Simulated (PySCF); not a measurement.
InMe2(hfac), C7H7F6InO2.
SMILES: `[CH3][In]1([CH3])[O]C(=CC(=[O]->1)C(F)(F)F)C(F)(F)F`

The closed-shell ground state was solved at several levels (PySCF, density fitting, gas phase). Isolated species at its PBE0-D3(BJ)/def2-SVP geometry (one conformer only). Atoms past krypton carry effective core potentials; spin–orbit coupling is left out.

| level | basis functions | HOMO (eV) | LUMO (eV) | gap (eV) | dipole (D) |
| --- | --- | --- | --- | --- | --- |
| PBE0/pcSseg-1 (def2-TZVP on In) | 340 | -7.56 | -2.62 | 4.94 | 2.40 |
| PBE0/def2-SVPD | 412 | -7.61 | -2.75 | 4.86 | 2.46 |

Problem. Estimate the row for KT2/pcSseg-1 (def2-TZVP on In), a basis of 340 functions; the other rows only guide the guess.

Solution. HOMO -6.48 eV, LUMO -3.40 eV, gap 3.08 eV, dipole 2.42 D.

Problem. Over all these levels, which gives the widest orbital gap and which the narrowest?

Solution. PBE0/pcSseg-1 (def2-TZVP on In) (global hybrid, 25 % exact exchange) has the widest, 4.94 eV, and KT2/pcSseg-1 (def2-TZVP on In) (GGA) the narrowest, 3.08 eV. The two share the basis. From the narrowest to the widest the HOMO moves by -1.08 eV and the LUMO by +0.78 eV.

Problem. How far do the dipole and the HOMO energy spread over the levels?

Solution. The dipole runs from 2.40 to 2.46 D (mean 2.43 D) and the HOMO from -7.61 to -6.48 eV.

Wall time of the runs with 23 atoms in the input: KT2/pcSseg-1 In:def2-TZVP NMR shielding, 52 s; PBE0/pcSseg-1 In:def2-TZVP NMR shielding, 62 s; TDDFT PBE0/def2-SVPD, 1.8 min. They ran on 2 threads of AMD EPYC 9R45. This isn't a like-for-like benchmark. The hosts were shared with other jobs.
